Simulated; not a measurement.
Reaction (ligand exchange at a B–C bond): `CB(C)C[SiH3]` + `O=CO` → `CB(C)OC=O` + `C[SiH3]`

Program: an electronic-structure code. Geometries: PBE0-D4/def2-TZVP. ΔE: electronic, gas phase. CCSD(T)/CBS is the MP2 limit (def2-TZVPP, def2-QZVPP) plus CCSD(T) − MP2 in def2-TZVPP, frozen cores. This one scheme is used for every species. DFT in def2-TZVPP. HSE06 is defined as in plane-wave codes. One conformer a species, not always the lowest.

```
             level  ΔE (kJ/mol)  difference from CCSD(T)/CBS
           BLYP-D4        -91.1                          0.0
          HSE06-D4        -83.9                          7.2
           ωB97M-V        -91.3                         -0.2
               PBE        -85.1                          6.0
           r2SCANh        -91.4                         -0.3
           r2SCAN0        -91.9                         -0.8
             HSE06        -87.2                          3.9
RPA@PBE/def2-TZVPP        -91.9                         -0.8
   CCSD/def2-TZVPP        -93.9                         -2.8
     MP2/CBS(def2)        -87.9                          3.2
       CCSD(T)/CBS        -91.1                            0
```

Problem. What do rigid-rotor, harmonic-oscillator terms from PBE0-D4/def2-TZVP frequencies (298.15 K, 1 bar) make of the CCSD(T)/CBS value? (Estimate.)

Solution. The calculation gave: ΔZPE = -1.3 kJ/mol, ΔH = -92.2 kJ/mol, ΔS = -13 J/(mol·K), ΔG = -88.4 kJ/mol.

Largest T1 diagnostic among the species: 0.016.

The D4 term adds +5.7 kJ/mol with B3LYP and +3.4 kJ/mol with PBE0; it sums over pairs of atoms, weighted by their polarisabilities, and B3LYP, whose exchange is more repulsive, gets the larger term. At CCSD(T), def2-SVP lies −10.7 kJ/mol from the extrapolated value and def2-TZVPP −1.0 kJ/mol. In def2-TZVPP, CCSD(T) changes the Hartree–Fock value by +17.1 kJ/mol (the triples alone add +1.8 kJ/mol) and MP2 changes it by +20.3 kJ/mol.

B3LYP here is the variant with VWN-RPA as its local correlation; programs differ in this.

CCSD(T)/CBS has its own doubt, a few kJ/mol and more with outer-core shells, so smaller differences from it don't rank the levels.

Wall-clock times of runs on species here (5 to 16 atoms): BLYP-D4/def2-TZVPP single point (4 runs), 0.65 to 3.1 s each on 2 to 4 threads; CCSD(T)/def2-SVP single point (4 runs), 0.35 to 12 s each on 2 to 4 threads; wB97M-V/def2-TZVPP single point (4 runs), 2.7 to 17 s each on 2 to 4 threads; PBE0-D4/def2-TZVP relaxation (4 runs), 2.9 s to 2.2 min each on 2 to 4 threads; PBE0-D4/def2-TZVP vibrational analysis (4 runs), 18 s to 4.9 min each on 2 to 4 threads; CCSD(T)/def2-QZVPP single point, 8 min on 2 threads. They ran on various AMD EPYC and Arm Neoverse processors. The hosts were shared, and the program was a development build.
